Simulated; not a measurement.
A set of 12 reactions (group exchange), with CCSD(T)/CBS values in kJ/mol:

| reaction | ΔE |
| --- | --- |
| `O[SiH2][O][GeH2][OH]` + `N/C=C\F` → `[OH][GeH2][O][SiH3]` + `N/C(O)=C\F` | 178.3 |
| `BC1=C(S)C1` + `BBr` → `BBBr` + `SC1=CC1` | 63.1 |
| `F[Si](F)(F)[GeH3]` + `[SiH3][GeH2][SiH2][GeH2][GeH3]` → `[GeH3][SiH2][GeH2][SiH2][GeH2][GeH3]` + `F[SiH](F)F` | -23.3 |
| `BCC=N` + `FC([SiH3])Cl` → `BC(F)[SiH3]` + `N=CCCl` | -4.2 |
| `[F][In-]1([Cl])[O]C=CC=[O+]1` + `C#C` → `C#[C][In]([F])[Cl]` + `O=C/C=C\O` | 113.8 |
| `[CH3][SnH2][CH]=O` + CH₄ → `[CH3][SnH2][CH3]` + `C=O` | -3.3 |
| `CN[SiH2]OC` + `FC[SiH2][SiH3]` → `CC(F)[SiH2][SiH3]` + `CO[SiH2]N` | -55.6 |
| `CC[NH][AlH2]` + `[SiH]S` → `CC[Si]S` + `[NH2][AlH2]` | -57.4 |
| `CB[SiH2]BC` + BH₃ → `BBC` + `CB[SiH3]` | -8.2 |
| `O[SiH](O)C[SiH2]F` + `FC[SiH3]` → `FC[SiH2][SiH2]F` + `C[SiH](O)O` | 30.5 |
| `BC(=C)CI` + `[SiH3][SiH3]` → `BC(=C)[SiH2][SiH3]` + `CI` | -23.6 |
| `[NH2][Sc]([NH2])[F]` + `CN(C)C` → `C[N](C)[Sc]([NH2])[NH2]` + `CF` | 167.5 |

Program: an electronic-structure code. Geometries: PBE0-D4/def2-TZVP. ΔE: electronic, gas phase. CCSD(T)/CBS is the MP2 limit (def2-TZVPP, def2-QZVPP) plus CCSD(T) − MP2 in def2-TZVPP, frozen cores. This one scheme is used for every species. Double bonds are as drawn, so ΔE can hold a change between cis and trans. DFT in def2-TZVPP. B3LYP here is the variant with VWN-RPA as its local correlation; programs differ in this. def2 core potentials past Kr. For Br, Ge, I, In, Sc, Sn outer-core shells are correlated without core-valence functions, which leaves a few kJ/mol of doubt a bond. Scalar relativity is left out up to krypton. One conformer a species, not always the lowest.

Give the mean, mean absolute and largest difference (level minus CCSD(T)/CBS, kJ/mol) for: B3LYP-D4, ωB97X-V, PBE0, B3LYP, HF/def2-TZVPP, MP2/def2-TZVPP, SCS-MP2/def2-TZVPP, CCSD/def2-TZVPP, CCSD(T)/def2-TZVPP, HF/def2-QZVPP, MP2/def2-QZVPP, SCS-MP2/def2-QZVPP, HF/CBS(def2), MP2/CBS(def2). (Estimate.)

The program gave:
```json
{"level": "B3LYP-D4", "mean": "0.6", "mean absolute": "5.0", "largest": "10.3"}
{"level": "ωB97X-V", "mean": "-0.2", "mean absolute": "4.9", "largest": "-11.9"}
{"level": "PBE0", "mean": "-2.4", "mean absolute": "7.4", "largest": "-22.0"}
{"level": "B3LYP", "mean": "0.1", "mean absolute": "7.5", "largest": "-16.4"}
{"level": "HF/def2-TZVPP", "mean": "3.5", "mean absolute": "6.4", "largest": "14.3"}
{"level": "MP2/def2-TZVPP", "mean": "0.5", "mean absolute": "5.0", "largest": "-15.0"}
{"level": "SCS-MP2/def2-TZVPP", "mean": "1.0", "mean absolute": "3.9", "largest": "-11.6"}
{"level": "CCSD/def2-TZVPP", "mean": "-0.2", "mean absolute": "2.6", "largest": "-8.3"}
{"level": "CCSD(T)/def2-TZVPP", "mean": "-0.3", "mean absolute": "2.8", "largest": "-10.8"}
{"level": "HF/def2-QZVPP", "mean": "3.8", "mean absolute": "6.6", "largest": "15.5"}
{"level": "MP2/def2-QZVPP", "mean": "0.9", "mean absolute": "4.6", "largest": "8.9"}
{"level": "SCS-MP2/def2-QZVPP", "mean": "1.3", "mean absolute": "2.8", "largest": "5.7"}
{"level": "HF/CBS(def2)", "mean": "3.9", "mean absolute": "6.7", "largest": "15.7"}
{"level": "MP2/CBS(def2)", "mean": "0.9", "mean absolute": "4.3", "largest": "7.9"}
```

The largest T1 diagnostic in the set is 0.018, for `O=C/C=C\O` (customary mark 0.02).

CCSD(T)/CBS is a level of theory with its own doubt, and the functionals carry their triple-zeta basis error, so these figures describe this set and don't rank the functionals.

Wall times of runs on species here (4 to 20 atoms): PBE0-D4/def2-TZVPP single point (48 runs), 0.25 to 16 s each on 2 to 6 threads, plus one NVIDIA H100 GPU for 6 of the runs; B3LYP-D4/def2-TZVPP single point (48 runs), 0.4 to 19 s each on 2 to 6 threads, plus one NVIDIA H100 GPU for 6 of the runs; MP2/def2-QZVPP single point (37 runs), 3.7 to 57 s each on 2 to 6 threads, plus one NVIDIA H100 GPU for 7 of the runs; CCSD(T)/def2-QZVPP single point (11 runs), 4.6 to 77 s each on 2 to 4 threads, plus one NVIDIA H100 GPU for 2 of the runs; CCSD(T)/def2-TZVPP single point (48 runs), 0.55 s to 17 min each on 2 to 6 threads, plus one NVIDIA H100 GPU for 9 of the runs; PBE0-D4/def2-TZVP vibrational analysis (35 runs), 1.7 s to 6.8 min each on 2 to 4 threads, plus one NVIDIA H100 GPU for 2 of the runs. They ran on various AMD EPYC, Arm Neoverse and Intel Xeon processors (where recorded). Some hosts and some GPUs were shared, so the times are rough. The program was a development build.
